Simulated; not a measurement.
The numbers below are computed, except where a source is named.
Np22+, 71 electrons, occupied as [Xe] 4f14 5d2 7p1 (not the ground configuration). Code: a radial shooting solver on a logarithmic mesh with Libxc functionals. Model: Dirac Kohn-Sham, BLYP, spin-unpolarised, spherical densities, point nucleus; open shells fill j = l - 1/2 first.

Normalised radial functions P(r) = r R(r) (large component), r in bohr:

```
   r/bohr * 5p1/2 (the largest magnitude, 1.52, reaches the edge; | marks zero)
0.0005383                             *
0.0006217                             *
0.0007237                             *
0.0008358                             *
0.0009653                             |*
 0.001124                             |*
 0.001298                             |*
 0.001511                             |*
 0.001745                             |*
 0.002015                             |*
 0.002346                             |*
 0.002709                             |*
 0.003129                             | *
 0.003642                             | *
 0.004207                             | *
 0.004858                             | *
 0.005656                             |  *
 0.006531                             |  *
 0.007604                             |   *
 0.008781                             |   *
  0.01014                             |    *
  0.01181                             |     *
  0.01363                             |     *
  0.01575                             |      *
  0.01833                             |       *
  0.02117                             |       *
  0.02445                             |       *
  0.02846                             |       *
  0.03287                             |      *
  0.03827                             |    *
   0.0442                             |  *
  0.05104                             *
  0.05942                          *  |
  0.06862                      *      |
  0.07925                    *        |
  0.09226                  *          |
   0.1066                  *          |
    0.124                     *       |
   0.1433                          *  |
   0.1654                             |   *
   0.1926                             |         *
   0.2224                             |              *
   0.2569                             |               *
   0.2991                             |           *
   0.3454                             |   *
   0.3989                      *      |
   0.4643            *                |
   0.5363     *                       |
   0.6243  *                          |
    0.721    *                        |
   0.8327          *                  |
   0.9694                 *           |
    1.119                      *      |
    1.293                          *  |
    1.505                            *|
    1.738                             *
    2.007                             *
    2.337                             *
    2.699                             *
    3.142                             *
    3.629                             *
    4.191                             *
    4.879                             *
    5.634                             *
```

5p1/2: eigenvalue -736.04 eV, 3 radial nodes at r = 0.0515, 0.153, 0.365 bohr, <r> = 0.643 bohr, 90 % of the charge inside 0.905 bohr.

The calculation behind this took 0.24 s of wall time on one thread (processor not recorded).
